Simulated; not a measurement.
Program: an electronic-structure code. Geometries: PBE0-D4/def2-TZVP. ΔE: electronic, gas phase. CCSD(T)/CBS is the MP2 limit (def2-TZVPP, def2-QZVPP) plus CCSD(T) − MP2 in def2-TZVPP, frozen cores. This one scheme is used for every species. DFT in def2-TZVPP. B3LYP here is the variant with VWN-RPA as its local correlation; programs differ in this. Elements past krypton have def2 core potentials. For Sn outer-core shells are correlated without core-valence functions, which leaves a few kJ/mol of doubt a bond. One conformer a species, not always the lowest.

Reaction (ligand exchange at the Sn–C bond): `B[CH2][SnH2][Cl]` + silanol → `[SiH3][O][SnH2][Cl]` + `BC`

| level | ΔE (kJ/mol) | difference from CCSD(T)/CBS |
| --- | --- | --- |
| r2SCAN-D4 | -27.0 | -2.4 |
| PBE0-D4 | -19.8 | 4.8 |
| PBE | -18.1 | 6.5 |
| B3LYP | -31.1 | -6.5 |
| HF/def2-TZVPP | -49.4 | -24.8 |
| CCSD/def2-TZVPP | -25.9 | -1.3 |
| CCSD(T)/def2-TZVPP | -22.8 | 1.8 |
| MP2/def2-QZVPP | -20.5 | 4.1 |
| HF/CBS(def2) | -52.1 | -27.5 |
| CCSD/CBS(def2) | -27.6 | -3.0 |
| CCSD(T)/CBS | -24.6 | 0 |

Largest T1 diagnostic among the species: 0.013.

In def2-TZVPP, CCSD(T) changes the Hartree–Fock value by +26.6 kJ/mol (the triples alone add +3.1 kJ/mol) and MP2 changes it by +30.7 kJ/mol.

CCSD(T)/CBS has its own doubt, a few kJ/mol and more with outer-core shells, so smaller differences from it don't rank the levels.

Wall-clock times of runs on species here (6 to 10 atoms): PBE0-D4/def2-TZVPP single point (4 runs), 1 to 3.1 s each; PBE0-D4/def2-TZVP vibrational analysis (3 runs), 22 to 72 s each. They ran on 2 to 4 threads of Arm Neoverse V1 or Intel Xeon Platinum 8581C (where recorded). Some hosts were shared with other jobs. The program was a development build.
